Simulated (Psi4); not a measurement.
The aim was a calculation of C₄H₉ (SMILES C[C-](C)C), charge -1, singlet, geometry from GFN2-xTB (a gas-phase anion, which may not be bound at this level) with WB97X/def2-SV(P) (Psi4 1.11).

Input for Psi4:
```
memory 2 GB

molecule {
-1 1
  C     0.00366132   -0.00257993    0.50987381
  C     0.00604899    1.42125247   -0.05700883
  H    -0.00171725    1.48743097   -1.17683124
  H    -0.87186003    1.98005613    0.29102195
  H     0.89392380    1.97203055    0.27830152
  C     1.22682796   -0.71573222   -0.07658806
  H     1.27104904   -0.74055799   -1.19724426
  H     2.15487708   -0.23527963    0.25807796
  H     1.26497933   -1.76050060    0.25675066
  C    -1.23425894   -0.70454644   -0.05885878
  H    -1.29484415   -0.72889586   -1.17875997
  H    -1.27709886   -1.74894672    0.27506338
  H    -2.15298495   -0.21570016    0.28911112
units bohr
}

set basis def2-sv(p)

energy('wb97x')
print_variables()
```

What the program printed (banner, timings and long lists left out):

```
   => Loading Basis Set <=

    Name: DEF2-SV(P)
    Role: ORBITAL
    Keyword: BASIS

         ---------------------------------------------------------
                                   SCF
               by Justin Turney, Rob Parrish, Andy Simmonett
                          and Daniel G. A. Smith
                              RKS Reference
         ---------------------------------------------------------

  ==> Geometry <==

    Molecular point group: cs
    Full point group: C1

    Geometry (in Bohr), charge = -1, multiplicity = 1:

       Center              X                  Y                   Z               Mass
    ------------   -----------------  -----------------  -----------------  -----------------
         C           -0.001776076699     0.476778823711     0.000000000000    12.000000000000
         C           -0.710113107602    -0.099911679694     1.230588091639    12.000000000000
         H           -0.736196173437    -1.220186433963     1.282993133870     1.007825032230
         H           -0.225003522902     0.240783851051     2.154009147039     1.007825032230
         H           -1.754262044014     0.235087105757     1.271085205391     1.007825032230
         C           -0.710113107602    -0.099911679694    -1.230588091639    12.000000000000
         H           -0.736196173437    -1.220186433963    -1.282993133870     1.007825032230
         H           -1.754262044014     0.235087105757    -1.271085205391     1.007825032230
         H           -0.225003522902     0.240783851051    -2.154009147039     1.007825032230
         C            1.421313196611    -0.091971763451     0.000000000000    12.000000000000
         H            1.485997701830    -1.211908392048     0.000000000000     1.007825032230
         H            1.976565359233     0.248985055573    -0.882923948510     1.007825032230
         H            1.976565359233     0.248985055573     0.882923948510     1.007825032230

  Running in cs symmetry.

  Rotational constants: A =      0.97497  B =      0.97497  C =      0.55904 [cm^-1]
  Rotational constants: A =  29228.96028  B =  29228.96021  C =  16759.52122 [MHz]
  Nuclear repulsion =  237.710524903108336

  Charge       = -1
  Multiplicity = 1
  Electrons    = 34
  Nalpha       = 17
  Nbeta        = 17

  ==> Algorithm <==

  SCF Algorithm Type is DF.
  DIIS enabled.
  MOM disabled.
  Fractional occupation disabled.
  Guess Type is SAD.
  Energy threshold   = 1.00e-06
  Density threshold  = 1.00e-06
[...]
   @DF-RKS iter   6:  -148.65091314426749   -4.27441e-04   1.36473e-04 ADIIS/DIIS
   @DF-RKS iter   7:  -148.65099809250273   -8.49482e-05   6.27222e-05 DIIS
   @DF-RKS iter   8:  -148.65103087404162   -3.27815e-05   2.59169e-05 DIIS
   @DF-RKS iter   9:  -148.65104718519763   -1.63112e-05   1.34151e-05 DIIS
   @DF-RKS iter  10:  -148.65105184527266   -4.66008e-06   2.58592e-06 DIIS
   @DF-RKS iter  11:  -148.65105200498689   -1.59714e-07   4.21128e-07 DIIS
  Energy and wave function converged.

  ==> Post-Iterations <==

   Electrons on quadrature grid:
      Ntotal   =   33.9996829612 ; deviation = -3.170e-04

    Orbital Energies [Eh]
    ---------------------

    Doubly Occupied:

[...]
    Virtual:

[...]
    Final Occupation by Irrep:
             Ap   App
    DOCC [    11,    6 ]
    NA   [    11,    6 ]
    NB   [    11,    6 ]

  @DF-RKS Final Energy:  -148.65105200498689

   => Energetics <=

    Nuclear Repulsion Energy =            237.7105249031083360
    One-Electron Energy =                -666.2453262268059007
    Two-Electron Energy =                 300.4474403117851011
    DFT Exchange-Correlation Energy =     -20.5636909930744132
    Empirical Dispersion Energy =           0.0000000000000000
    VV10 Nonlocal Energy =                  0.0000000000000000
    Total Energy =                       -148.6510520049868944

Computation Completed

Properties will be evaluated at   0.000000,   0.000000,   0.000000 [a0]

Properties computed using the SCF density matrix

 Multipole Moments:

 ------------------------------------------------------------------------------------
     Multipole            Electronic (a.u.)      Nuclear  (a.u.)        Total (a.u.)
 ------------------------------------------------------------------------------------

 L = 1.  Multiply by 2.5417464519 to convert [e a0] to [Debye]
 Dipole X            :         -0.0057922            0.0040704           -0.0017218
 Dipole Y            :          1.5473629           -1.0926670            0.4546959
 Dipole Z            :          0.0000000            0.0000000            0.0000000
 Magnitude           :                                                    0.4546992

 ------------------------------------------------------------------------------------

  Variable Map:
  ----------------------------------------------------------------------------
[...]
  Array Variable Map:
  ----------------------------------------------------------------------------
[...]
[...]
```

Q: Why isn't this the intended calculation, and what should change?

A: Units bohr was typed over coordinates in ångström. The run ends without an error, but with the wrong result: -148.65105 Eh against -157.58260 Eh for the correct input (8.93 Eh). Signs: nuclear repulsion 237.71 Eh in place of 125.79 Eh. Mend: drop the line.
```diff
-units bohr
 }
```
